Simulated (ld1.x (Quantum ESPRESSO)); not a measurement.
# Transferability test, RRKJ potential for Mg (Z = 12)

```json
{
  "Element": "Mg (Z = 12)",
  "Generator": "ld1.x (Quantum ESPRESSO) 7.5",
  "Type": "norm-conserving RRKJ (Kleinman–Bylander form)",
  "Functional": "PBEsol",
  "Relativity": "non-relativistic",
  "Frozen core": "[He]",
  "Valence charge": "10",
  "Reference configuration": "2s2 2p6 3s2 3p0",
  "Partial waves": "2p (bound): rc 0.90 bohr; 3d channel at 0.1 Ry: rc 0.90 bohr; 2s (bound): rc 0.65 bohr",
  "Local potential": "the s channel",
  "Core correction": "a·sin(br)/r model core, default radius (core density twice the valence density)"
}
```

Occupied shells without a wave of their own: 3s. They enter only through the test configuration that unscreens the potential, and ld1.x also counts them in the model core charge.

Energies are relative to the spin-unpolarised reference configuration 2s2 2p6 3s2 3p0; without spin polarisation the order of configurations can differ from experiment.

ld1.x takes every shell without a wave as core, so the model core holds the 3s electrons as well and exchange and correlation see them twice. This cancels in the reference configuration, but the file is broken for other ones, and its errors say nothing about a proper core correction.

```tsv
valence configuration	charge	ΔE all-electron (eV)	error AE − PS (meV)
2s2 2p6 3s1 3p0	+1	7.909	-210
2s2 2p6 3s0 3p0	+2	22.701	-1139
2s2 2p6 3s1.5 3p0	+0.5	3.124	-50
2s2 2p6 3s0 3p2	0	7.092	-181
2s1 2p6 3s2 3p0	+1	90.890	-168
2s2 2p6 3s1 3p1	0	3.459	-59
2s2 2p6 3s0 3p1	+1	12.196	-268
```

These tests converged, but a pseudo level misses the all-electron one widely, so the file describes the atom poorly there or has found another state: 2s2 2p6 3s0 3p0: empty 3p by 2.1 eV.

Timing: the calculation behind this took 0.99 s on one thread (processor not recorded).
